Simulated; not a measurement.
CH4Sn (SMILES [CH3][SnH]), singlet, at a GFN2-xTB geometry (such geometries of metal compounds can be far from the true shape) (core potentials on Sn), with bond 4-3 at 1.4 times its length.

Here is a job for the program.
Input:
```yaml
crystal:
  periodic: [false, false, false]
  atoms:
    - {symbol: Sn, position_ang: [-0.00443637, 0.25587372, 0.24925384]}
    - {symbol: H, position_ang: [-0.17039023, 1.47463113, -1.09984473]}
    - {symbol: C, position_ang: [0.04116264, -1.48465275, -1.17616053]}
    - {symbol: H, position_ang: [1.20939351, -1.35983221, -2.15059022]}
    - {symbol: H, position_ang: [-0.87079244, -1.52291364, -1.77246284]}
    - {symbol: H, position_ang: [0.14041219, -2.44199198, -0.66123974]}
basis:
  gaussian:
    orbitals: def2-SVP
hamiltonian:
  xc: hf
magnetization: {spin_polarized: false}
correlation: {active_space: {window: {electrons: 4, orbitals: 3}}}
```

Task: What does this run give for the number of basis functions, total energy?

Result: 
number of basis functions: 60
total energy: -253.4467 Eh
